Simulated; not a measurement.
## Relative stability

Two relaxed structures of CH$_{3}$OSSi (charge +1), singlet (PBE0-D4/def2-TZVP; forces vanish, vibrations not checked).

A:

C1  (-0.957, 1.212, 0.597)
Si2  (-0.490, 0.463, -0.882)
O3  (1.129, -1.838, -0.006)
S4  (0.623, -1.201, -1.406)
H5  (-0.541, 2.182, 0.871)
H6  (-1.944, 1.000, 1.011)
H7  (2.070, -1.643, 0.129)
(Å)

B:

C1  (-0.156, 0.138, -0.184)
Si2  (-1.172, 1.367, 0.434)
O3  (0.518, -0.703, -0.726)
S4  (1.646, -1.781, 0.150)
H5  (-0.553, 2.695, 0.514)
H6  (-2.507, 0.916, 0.842)
H7  (1.984, -2.367, -1.014)
(Å)

Basis: def2-TZVPP; cores frozen in the correlated methods. B3LYP uses VWN-RPA correlation.

Q: Which structure is lower at CCSD(T), and by how much? (An estimate is asked for; the value comes from the calculation.)

A: The calculation gives: A, by 33.14 kcal/mol (electronic energy, against the other). By their contacts, A is CH₃OSSi ([CH2][Si][S][OH]), total charge +1 and B is CH₃OSSi ([SiH2][C][O][SH]), total charge +1.

All methods give the same order:

```tsv
method	E(B) − E(A) (kcal/mol)
PBE-D4	32.37
r2SCAN-D4	32.62
PBE0-D4	33.32
B3LYP-D4	29.86
wB97M-V	30.70
HF	23.05
MP2	34.03
CCSD	31.08
CCSD(T)	33.14
```

No T1 diagnostic of these runs exceeds 0.027. The T1 diagnostic is large here, which may signal multireference character or strong orbital relaxation, so CCSD(T) is less sure. The restricted Hartree–Fock reference is unstable towards an unrestricted one at one or more of these structures. A large double-excitation amplitude points to some diradical character; no triplet was computed.

Labels in which every atom is bracketed show which atoms are joined, not bond orders.

For scale, one of the runs: CCSD(T)/def2-TZVPP, 188 basis functions, launched by `dft run in.yaml --threads 2 --pin off --events-out ev --progress --plain --max-ram 4352MiB`. The run took 59 s on 2 CPU threads of an Arm Neoverse V1 (shared host), with 1.9 GiB of host memory at its peak.
